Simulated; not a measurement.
Reactions of CH8OSSi2, SMILES `O[SiH2]SC[SiH3]`.

Computed with an electronic-structure code on PBE0-D4/def2-TZVP structures; ΔE is electronic, products minus reactants. CBS: MP2 limit from def2 TZ/QZ plus the TZ coupled-cluster correction, frozen cores. This one scheme is used for every species. DFT in def2-TZVPP. def2 core potentials past Kr. For Se, Te outer-core shells are correlated without core-valence functions, which leaves a few kJ/mol of doubt a bond. Scalar relativity is left out up to krypton. One conformer a species, not always the lowest.

| reaction | HF/CBS(def2) (eV) | ωB97X-V (eV) | MP2/CBS(def2) (eV) | CCSD(T)/CBS(def2) (eV) |
| --- | --- | --- | --- | --- |
| `O[SiH2]SC[SiH3]` + `C[SiH2][AlH][OH]` → `C[SiH2][AlH][O][SiH3]` + `CS[SiH2]O` | -1.57 | -1.25 | -1.23 | -1.23 |
| `O[SiH2]SC[SiH3]` + `N[Si](O)(F)F` → `O[SiH2]N[Si](O)(F)F` + `[SiH3]CS` | -0.26 | -0.15 | -0.09 | -0.13 |
| `O[SiH2]SC[SiH3]` + `O[SiH2]F` → `F[SiH2]OC[SiH3]` + `O[SiH2]S` | 0.29 | 0.43 | 0.63 | 0.53 |
| `O[SiH2]SC[SiH3]` + `CNCF` → `CN([SiH3])CF` + `CS[SiH2]O` | -0.64 | -0.54 | -0.56 | -0.53 |
| `O[SiH2]SC[SiH3]` + `C[SeH]` → `C[Se][SiH2]O` + `[SiH3]CS` | -0.06 | -0.02 | -0.04 | -0.03 |
| `O[SiH2]SC[SiH3]` + `OC[TeH]` → `[SiH3]OC[TeH]` + `CS[SiH2]O` | -1.21 | -1.01 | -1.02 | -1.00 |
| `O[SiH2]SC[SiH3]` + `OCO` → `OCO[SiH2]O` + `[SiH3]CS` | -0.70 | -0.52 | -0.46 | -0.49 |
| `O[SiH2]SC[SiH3]` + `NC=O` → `O=CN[SiH2]O` + `[SiH3]CS` | -0.26 | -0.13 | -0.10 | -0.14 |
| `O[SiH2]SC[SiH3]` + `OC[SiH](O)S` → `O[SiH2][SiH](O)S` + `OCSC[SiH3]` | 0.92 | 0.86 | 0.98 | 0.91 |
| `O[SiH2]SC[SiH3]` + `[OH][Al]([OH])[O][SiH3]` → `[OH][Al]([O][SiH3])[O][SiH3]` + `CS[SiH2]O` | -1.60 | -1.25 | -1.23 | -1.23 |

Largest T1 diagnostic: 0.016, for `NC=O`.

Wall-clock times of runs on species here (6 to 14 atoms): PBE0-D4/def2-TZVPP single point (25 runs), 0.3 to 6 s each on 2 to 8 threads, plus one NVIDIA H100 GPU for one of the runs; CCSD(T)/def2-TZVPP single point (25 runs), 1.8 s to 7.1 min each on 2 to 8 threads, plus one NVIDIA H100 GPU for 2 of the runs. They ran on various AMD EPYC, Arm Neoverse and Intel Xeon processors (where recorded). Some hosts and some GPUs were shared, so the times are rough. The program was a development build.
